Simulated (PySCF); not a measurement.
**Correlation energy of Po (polonium, neutral)**

[Xe] 4f14 5d10 6s2 6p4, high-spin 3P determinant. Calculation: PySCF 2.14, in aug-cc-pwCVTZ-DK3; scalar relativity by spin-free X2C-1e. Frozen: [Xe] 4f14 5d10; 6 electrons correlated.

MP2 pair energies summed by pair of shells (mhartree):

| pair | energy | share (%) |
| --- | --- | --- |
| 6p-6p | -36.07 | 45.6 |
| 6s-6p | -35.80 | 45.3 |
| 6s-6s | -7.24 | 9.2 |

Total MP2 correlation energy: -79.12 mhartree.

Same-spin part -17.85 and opposite-spin part -61.28 mhartree; SCS-MP2 scales them by 1/3 and 6/5 to -79.48 mhartree.

Spin-orbit coupling is strong in this species, so the high-spin LS determinant is a model state.
